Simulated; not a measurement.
All-electron atom: Cf40+ in [Kr] 4d10 4f12.

All-electron calculation, non-relativistic Kohn-Sham, LDA (Slater exchange, Perdew-Wang correlation), spin-unpolarised, spherical densities, point nucleus; relativity is left out, which matters for an element this heavy. Program: a radial shooting solver on a logarithmic mesh with Libxc functionals.

Energy parts (hartree):
total: -28965.9385
kinetic: 28960.3445
electron-nucleus: -65523.6378
Hartree: 8011.1704
exchange-correlation: -413.8157

Orbitals (lengths in bohr, moments of r in powers of bohr; r(max) is where P^2 peaks):
orbital,occ.,eigenvalue (hartree),r(max)
1s,2,-4260.302,0.01025
2s,2,-791.6596,0.05534
2p,6,-769.5022,0.04277
3s,2,-241.2570,0.1487
3p,6,-230.2845,0.1391
3d,10,-209.7788,0.1080
4s,2,-97.55124,0.3179
4p,6,-92.34738,0.3134
4d,10,-82.65832,0.2985
4f,12,-69.34384,0.2464
5s,0,-52.28053,0.5944
5p,0,-49.86074,0.5999

The highest occupied level is 4f at -1886.9 eV. Summed over all electrons, <r^2> = 3.730 bohr^2, which gives a Langevin (diamagnetic) susceptibility term of -2.95 x 10^-6 cm^3/mol.

Run time: the run behind this took 0.09 s of wall time on one thread (processor not recorded).
